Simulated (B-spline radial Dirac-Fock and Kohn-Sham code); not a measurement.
Model: independent-particle rates on relativistic LDA orbitals of the hole state (multipoles up to L = 3, Coulomb Auger matrix elements, transition energies from Dirac-Fock). Program: a B-spline atomic structure program. Free neutral atoms.

Q: Order these holes by fluorescence yield, smallest first.
A. Pt L2 (2p1/2)
B. Rg K (1s)
C. Rn M4 (3d3/2)
D. Fr L3 (2p3/2)
E. Ho M5 (3d5/2)

A: E (0.0106), C (0.0368), A (0.336), D (0.389), B (0.983).

Q: Order these holes by fluorescence yield, smallest first.
A. Rb K (1s)
B. Bh M5 (3d5/2)
C. Bk L3 (2p3/2)
D. Pb M4 (3d3/2)
E. Ir K (1s)

A: D (0.0305), B (0.0796), C (0.485), A (0.670), E (0.964).

Values without a named source are computed, but for edge energies of neutral atoms, which are taken from tables.
